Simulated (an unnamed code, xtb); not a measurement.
One start relaxed at several levels (xtb for GFN2-xTB, else the unnamed code in def2-TZVP; the unnamed code runs restricted): C2H8Ge2 (intended: SMILES [GeH3]/[CH]=[CH]/[GeH3]), torsions set: H5-Ge1-C2-C3 = 0 deg, C2-C3-Ge4-H10 = -60 deg.

```xyz
12

Ge    -0.6424     1.9726    -1.0710
C     -0.5833     0.3096    -0.1076
C      0.5786    -0.3090     0.1057
Ge     0.6422    -1.9725     1.0690
H      0.7946     2.3756    -1.4891
H     -1.5238     1.8052    -2.3349
H     -1.2438     3.0731    -0.1601
H     -1.5117    -0.1163     0.2594
H      1.5063     0.1184    -0.2618
H      0.0710    -1.7619     2.4942
H      2.1128    -2.4521     1.1673
H     -0.2006    -3.0428     0.3289
```
Charge 0, spin multiplicity 1.

The start has about Cs symmetry, which a relaxation tends to keep; saddle points are then followed down their imaginary modes, and whether a run stops on one can hang on numerical noise. Bonds are judged by distance (1.2 times the sum of covalent radii, 1.32 for bridging hydrogen, 1.5 where pieces are held stiffly; atoms across a flat four-ring of two O, N, S or halogen bridges, and doubly bridged s-block atoms, are not joined).

```
level           first stationary point  lowering from it (kcal/mol)  final structure  point group  C–C bonds (Å)  C–Ge bonds (Å)  C–H bonds (Å)  lowest mode (cm⁻¹)  rough cost (core-s, shared machine)
--------  ----------------------------  ---------------------------  ---------------  -----------  -------------  --------------  -------------  ------------------  -----------------------------------
GFN2-xTB  first-order saddle, 94i cm⁻¹                          0.7       same bonds          C2h          1.328           1.945          1.085                  77                                    -
PBE                            minimum                          0.0       same bonds          C2h          1.341           1.958          1.097                  92                                  600
PBE0                           minimum                          0.0       same bonds          C2h          1.332           1.945          1.090                  95                                 1000
```
